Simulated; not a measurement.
C6H12N2Pt⁺, that is trans-PtMe2(CNMe)2 with one electron fewer. The state is a doublet with charge 1. Geometry PBE0-D4/def2-SVP; atoms count from 1.

```xyz
21

Pt   -0.035   -0.014    0.179
C     2.065    0.172   -0.004
H     2.386    0.143    1.052
H     2.318    1.128   -0.475
H     2.470   -0.673   -0.571
C    -0.205    1.942    0.331
N    -0.308    3.092    0.434
C    -0.435    4.491    0.564
H     0.259    4.851    1.337
H    -1.466    4.741    0.852
H    -0.195    4.970   -0.396
C    -1.905   -0.112   -0.807
H    -2.602   -0.215    0.043
H    -1.939   -0.987   -1.465
H    -2.085    0.814   -1.365
C     0.120   -1.974    0.102
N     0.209   -3.129    0.070
C     0.316   -4.536    0.037
H    -0.624   -4.983    0.390
H     1.142   -4.856    0.687
H     0.513   -4.863   -0.994
```

In the def2 sets Pt takes a core potential; there is no spin–orbit coupling. The name describes the singlet; other states may take another shape.

Problem. Estimate the Mulliken populations from the PBE0/def2-TZVP orbitals of the program.

Solution. 
```tsv
atom	charge (e)	spin (α − β)	d electrons
Pt1	0.60	0.26	8.28
C2	-0.60	0.35	–
H3	0.19	0.01	–
H4	0.17	-0.01	–
H5	0.17	-0.01	–
C6	-0.14	0.00	–
N7	0.11	0.03	–
C8	-0.27	0.00	–
H9	0.19	0.00	–
H10	0.19	0.00	–
H11	0.19	0.00	–
C12	-0.60	0.35	–
H13	0.19	0.01	–
H14	0.17	-0.01	–
H15	0.17	-0.01	–
C16	-0.14	0.00	–
N17	0.11	0.03	–
C18	-0.27	0.00	–
H19	0.19	0.00	–
H20	0.19	0.00	–
H21	0.19	0.00	–
```
Mulliken values depend strongly on the basis.

Problem. Where does the spin sit?

Solution. Summed by element: Pt 0.26, C 0.69, H -0.01, N 0.06, of 1 unpaired in all. Largest on single atoms: C12 0.35, C2 0.35, Pt1 0.26.

Problem. And the Mayer bond orders between heavy atoms (over 0.3)?

Solution. Pt1–C2 0.81 (2.12 Å); Pt1–C6 0.85 (1.97 Å); Pt1–C12 0.81 (2.12 Å); Pt1–C16 0.85 (1.97 Å); C6–N7 2.59 (1.16 Å); N7–C8 0.90 (1.41 Å); C16–N17 2.59 (1.16 Å); N17–C18 0.90 (1.41 Å).
